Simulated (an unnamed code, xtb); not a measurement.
One start relaxed at several levels (xtb for GFN2-xTB, else the unnamed code in def2-TZVP; correlated levels with the program's default frozen cores; the unnamed code runs unrestricted): AlHCl, start shape: linear.

```xyz
3

Al     0.0730     0.1548     0.1629
H      0.5421     1.1492     1.2096
Cl    -0.6152    -1.3040    -1.3726
```
Charge 0, spin multiplicity 2.

The start has about C∞v symmetry, which a relaxation tends to keep; saddle points are then followed down their imaginary modes, and whether a run stops on one can hang on numerical noise. Bonds are judged by distance (1.2 times the sum of covalent radii, 1.32 for bridging hydrogen, 1.5 where pieces are held stiffly; atoms across a flat four-ring of two O, N, S or halogen bridges, and doubly bridged s-block atoms, are not joined).

The multiplicity alone is fixed; the levels may sit in different spatial states.

```csv
level,first stationary point,lowering from it (kcal/mol),final structure,point group,Al–Cl bonds (Å),Al–H bonds (Å),lowest mode (cm⁻¹),"rough cost (core-s, shared machine)"
GFN2-xTB,"saddle of order 2, 272i, 272i cm⁻¹",4.6,"same bonds, bent, 121°",Cs,2.035,1.580,398,-
HF,minimum,0.0,"same bonds, bent, 116°",Cs,2.114,1.584,518,10
MP2,minimum,0.0,"same bonds, bent, 116°",Cs,2.116,1.588,513,20
CCSD(T),minimum,0.0,"same bonds, bent, 116°",Cs,___,___,___,200
```

Problem. Estimate the withheld CCSD(T) entries.

Solution. 
- CCSD(T), Al–Cl bonds (Å): 2.119
- CCSD(T), Al–H bonds (Å): 1.596
- CCSD(T), lowest mode (cm⁻¹): 508

GFN2-xTB: This xTB method has no spin polarisation; the multiplicity only sets the occupations.
HF: At the end point <S²> = 0.76.
HF, MP2, CCSD(T): The run left the line of its start without a push: numerical noise or an electronic solution of lower symmetry bent it.
MP2, CCSD(T): At the end point <S²> of the reference = 0.76.
